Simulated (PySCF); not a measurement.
These 4 structures share the formula C7H11FO2. Level of theory: PBE0-D3(BJ)/def2-SVP geometry optimisation, gas phase (PySCF). Energies are electronic, without zero-point or thermal terms, for one conformer each. No frequencies were run at this level. Point groups hold within 0.08 Å.

Question: Rank from lowest to highest electronic energy at this level (kJ/mol).
A. `[CH3:1][O:2][C@@H:3]1[CH2:4][C@H:5]([F:6])[CH2:7][C@@H:8]2[O:9][C@H:10]12` with C1–O2–C3–C4 -165°, O2–C3–C4–C5 -177°, C3–C4–C5–F6 -173°, C4–C5–C7–C8 -41°, C5–C7–C8–O9 78°
B. `[CH2:1]=[C:2]([CH3:3])[C:4]1([F:5])[O:6][CH2:7][CH2:8][CH2:9][O:10]1` with C1–C2–C4–F5 -1°, C2–C4–O6–C7 175°, C4–O6–C7–C8 -54°, O6–C7–C8–C9 52°, C7–C8–C9–O10 -52°
C. `[CH3:1][CH2:2]/[C:3]([F:4])=[C:5](/[CH2:6][CH3:7])[C:8](=[O:9])[OH:10]` with C1–C2–C3–F4 86°, C3–C5–C6–C7 -101°, C3–C5–C8–O9 7°, C5–C8–O10–H -179°
D. `[CH3:1][CH2:2][O:3][C:4]1=[CH:5][CH2:6][CH2:7][C@@H:8]([F:9])[O:10]1` with C1–C2–O3–C4 179°, C2–O3–C4–C5 -169°, C4–C5–C6–C7 -14°, C5–C6–C7–C8 44°, C6–C7–C8–F9 -178°, C7–C8–O10–C4 45°

Answer: C (0.0), B (80.8), D (91.1), A (162.9).

As drawn, the lowest has a C=O bond, an O–H bond and a C(=O)–O unit, which the highest lacks; the highest has a three-membered ring, which the lowest lacks. Neighbours about 10 kJ/mol apart or less (C=C(C)C1(F)OCCCO1 and CCOC1=CCC[C@@H](F)O1) can change places with a better method, another conformer or zero-point energy.

```csv
SMILES,E (Eh),E rel (kJ/mol),dipole (D),point group,"A, B, C (MHz)"
CC/C(F)=C(/CC)C(=O)O,-522.72397,0.0,0.48,C1,"1576, 1114, 756.1"
C=C(C)C1(F)OCCCO1,-522.69321,80.8,2.25,–,"2398, 1068, 1016"
CCOC1=CCC[C@@H](F)O1,-522.68926,91.1,0.40,C1,"2396, 829.8, 636.9"
CO[C@@H]1C[C@H](F)C[C@@H]2O[C@@H]21,-522.66193,162.9,3.32,C1,"2229, 988.3, 749.4"
```

Question: As an exercise, what shares would exp(−E/RT) give at 2000 K from these electronic energies alone (no entropy, no degeneracies)?

Answer: RT = 16.629 kJ/mol: CC/C(F)=C(/CC)C(=O)O 98.8 %, C=C(C)C1(F)OCCCO1 0.8 %, CCOC1=CCC[C@@H](F)O1 0.4 %, CO[C@@H]1C[C@H](F)C[C@@H]2O[C@@H]21 under 0.1 %.

Time and hardware: 4 timed runs behind this (PBE0-D3(BJ)/def2-SVP geometry optimisation; inputs of 21 atoms) took 3.1 to 5.7 min of wall time each, on one thread of Arm Neoverse V1 or Arm Neoverse V2 (where recorded). Some hosts were shared with other jobs, which can slow a run.
